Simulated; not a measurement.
## A ladder of methods for CH6O3Sn (SMILES C[Sn](O)(O)O)

CH6O3Sn: 11 atoms, total charge 0, spin state singlet. As SMILES, `C[Sn](O)(O)O`. Geometry: optimised at B3LYP/def2-SVP. This is one conformer, not always the lowest.

| atom | x (Å) | y (Å) | z (Å) |
| --- | --- | --- | --- |
| C | -1.6565 | 0.8323 | 0.1633 |
| Sn | 0.2492 | -0.1251 | -0.0245 |
| O | 0.6405 | -1.3508 | 1.4993 |
| O | 1.7555 | 1.1802 | -0.0940 |
| O | 0.3883 | -1.2285 | -1.6799 |
| H | -1.4993 | 1.8672 | 0.4964 |
| H | -2.1551 | 0.8199 | -0.8154 |
| H | -2.2557 | 0.2825 | 0.9018 |
| H | 1.5114 | -1.1556 | 1.8755 |
| H | 2.3251 | 0.9993 | -0.8561 |
| H | 0.6966 | -2.1215 | -1.4665 |

Each level gives the dissociation energy of the O3–Sn2 bond into doublet OH and doublet CH5O2Sn (shapes relaxed at B3LYP/def2-SVP, no zero-point term) (eV). The values are calculated.

| level | kind | program | value (eV) | CPU time (all runs) |
| --- | --- | --- | --- | --- |
| HF/def2-SVP (core potential) | Hartree–Fock | unnamed code | 2.72 | 5.2 s |
| SVWN5/def2-SVP (core potential) | LDA | unnamed code | 4.73 | 4.3 s |
| PBE/def2-SVP (core potential) | GGA | unnamed code | 3.95 | 8 s |
| r2SCAN/def2-SVP (core potential) | meta-GGA | unnamed code | 3.82 | 19 s |
| PBE0-D4/def2-SVP (core potential) | global hybrid | unnamed code | 3.92 | 11 s |
| wB97M-V/def2-SVP (core potential) | range-separated hybrid | unnamed code | 4.12 | 44 s |
| B2PLYP/def2-SVP (core potential) | double hybrid | unnamed code | 3.94 | 18 s |
| MP2/def2-SVP (core potential) | perturbation theory | unnamed code | 4.30 | 6.7 s |

Spin-orbit coupling, which can split open shells on such heavy atoms by tenths of an eV, is left out. The values span 2.72 to 4.73 eV. Hartree–Fock misses the correlation of the electron pair that is broken and comes out low. Measured bond enthalpies also hold zero-point and thermal terms, a few tenths of an eV less. In the correlated wave-function rows the outer d shell of Sn is correlated, in sets not made for it. CPU times are rough (shared hosts, several kinds of processor): they show what a rung costs within a factor of a few.

Hardware for the timed runs behind this: one thread of AMD EPYC 7R43 (Zen 3). The machines were shared with other jobs. The program was a development build.
